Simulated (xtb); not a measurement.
C3H10Si (SMILES C[SiH](C)C), singlet, geometry from GFN2-xTB; GFN2-xTB (xtb 6.7.1).

Starting point, a job that works:

xtb was given this input:
```
$ xtb mol.xyz --gfn 2 --chrg 0 --uhf 0 --json

# file mol.xyz
14

Si     0.04227581     0.17410565     0.35767998
C     -0.94677323     1.32330318    -0.79306653
C      1.75998590    -0.15337865    -0.39419538
C     -0.88714883    -1.47441790     0.56171541
H      0.19817869     0.81616493     1.67671672
H     -1.08207267     0.88244973    -1.77698739
H     -1.93349276     1.53106784    -0.39013129
H     -0.44225768     2.27526120    -0.92863343
H      2.35085242    -0.80627152     0.24121477
H      1.68499224    -0.62713212    -1.36922950
H      2.31726365     0.76979478    -0.52198718
H     -1.02111986    -1.97760373    -0.39202130
H     -1.87270611    -1.32118853     0.99105908
H     -0.34788226    -2.15306147     1.21575889
```

It converges to -13.23138 Eh.

Edit:
```diff
-H      1.68499224    -0.62713212    -1.36922950
+H     1.68499224   -0.62713212
```

**Question.** What happens when this is run?

**Answer.** The z coordinate of atom 10 was lost. The program stops before any SCF cycle: `-1- Error: Could not parse coordinates from xyz file`.

Edit:
```diff
 14
-
```

**Question.** What happens when this is run?

**Answer.** The XYZ file lacks its comment line. The program stops before any SCF cycle: `-1- Error: Atom number missmatch in xyz file`.

Edit:
```diff
-$ xtb mol.xyz --gfn 2 --chrg 0 --uhf 0 --json
+$ xtb mol.xyz --gfn 2 --chrg 0 --uhf 0 --optimise --json
```

**Question.** What does the program do after this edit?

**Answer.** An option is misspelt. The program ignores the option; the run is otherwise unchanged.

Edit:
```diff
 # file mol.xyz
-14
+13
```

**Question.** What does the program do after this edit?

**Answer.** The first line of the XYZ file counts one atom too few. The run ends without an error, but with the wrong result: -12.62427 Eh against -13.23138 Eh for the correct input (381.0 kcal/mol). Signs: gap 5.37 eV in place of 6.87 eV; gradient norm 0.046 Eh/bohr in place of 0.000 Eh/bohr.
